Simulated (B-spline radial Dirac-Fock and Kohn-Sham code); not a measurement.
Photoelectron lines of Es³⁺ at 400 eV

System: the Es³⁺ ion, configuration [Rn] 5f10.

Input file task.json (cfg lists n, l and occupation; rrms is the nuclear radius in fm):

```json
{"items": [{
  "Z": 99,
  "q": 3,
  "cfg": [[1, 0, 2], [2, 0, 2], [2, 1, 6], [3, 0, 2], [3, 1, 6], [3, 2, 10], [4, 0, 2], [4, 1, 6], [4, 2, 10], [4, 3, 14], [5, 0, 2], [5, 1, 6], [5, 2, 10], [5, 3, 10], [6, 0, 2], [6, 1, 6]],
  "A": 252,
  "rrms": 5.8505,
  "do": ["binding", "quiet", "photo", "scan"],
  "hv": [60, 74.4, 100, 300, 400, 477.0, 1160.0, 1470.0, 2000, 5190.0, 9560.0, 53000.0, 59318.2, 100000, 167000.0, 200000]
}]}
```

Run with: `python xray_run.py task.json out`

These are calculated numbers from a radial atomic solver; the model is a relativistic central-field model (Hartree-Slater potential of the initial state, Latter tail, multipole expansion of the photon field, Dirac-Fock thresholds). The asymmetry parameter β is from the dipole term alone. Kinetic energies are from the vacuum level. Open shells are spread statistically over j, without multiplet splitting.

| subshell | electrons | binding (eV) | kinetic (eV) | σ (kb) | β |
| --- | --- | --- | --- | --- | --- |
| 5p1/2 | 2 | 394.7 | 5.28 | 89.4 | 1.61 |
| 5p3/2 | 4 | 305.6 | 94.42 | ? | ? |
| 5d3/2 | 4 | 184.0 | 216.0 | 88.6 | -0.85 |
| 5d5/2 | 6 | 170.6 | 229.4 | 161 | -0.58 |
| 5f5/2 | 4.29 | 39.67 | 360.3 | 131 | -0.07 |
| 5f7/2 | 5.71 | 37.70 | 362.3 | 184 | 0.02 |
| 6s | 2 | 96.40 | 303.6 | 15.8 | 0.64 |
| 6p1/2 | 2 | 69.49 | 330.5 | 12.1 | 0.05 |
| 6p3/2 | 4 | 53.94 | 346.1 | 39.4 | 0.12 |

Question: What are σ and β for 5p3/2?

Answer: σ = 201 kb, the largest of all subshells and 22 % of the total, and β = -0.56.
